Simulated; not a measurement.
Results of a calculation; reference values are marked as such.
Species: Ts I. Configuration: [Rn] 5f14 6d10 7s2 7p5 (a chosen configuration; the ground configuration is not known). Code: a radial shooting solver on a logarithmic mesh with Libxc functionals. Model: Dirac Kohn-Sham, revPBE, spin-unpolarised, spherical densities, point nucleus; open shells fill j = l - 1/2 first.

Unscreened Slater integrals over Kohn-Sham orbitals (eV). Large and small components are both included.

integral,value
"F0(7p3/2,7p3/2)",7.7193
"F2(7p3/2,7p3/2)",4.1197
"F0(7p3/2,7p1/2)",8.8909
"G2(7p3/2,7p1/2)",3.6461
"F0(7p3/2,7s1/2)",9.2541
"G1(7p3/2,7s1/2)",3.4339
"F0(7p3/2,6d5/2)",9.6373
"F2(7p3/2,6d5/2)",3.0034
"G1(7p3/2,6d5/2)",1.0804
"G3(7p3/2,6d5/2)",0.91289
"F0(7p1/2,7p1/2)",11.107
"F0(7p1/2,7s1/2)",11.961
"G1(7p1/2,7s1/2)",8.0061
"F0(7p1/2,6d5/2)",13.002
"G3(7p1/2,6d5/2)",3.0294
"F0(7s1/2,7s1/2)",13.101
"F0(7s1/2,6d5/2)",14.642
"G2(7s1/2,6d5/2)",5.2417
"F0(6d5/2,6d5/2)",17.529
"F2(6d5/2,6d5/2)",9.4316
"F4(6d5/2,6d5/2)",6.3990

Time and hardware: the calculation behind this took 0.35 s of wall time on one thread of Arm Neoverse N1. The host was shared with other jobs.
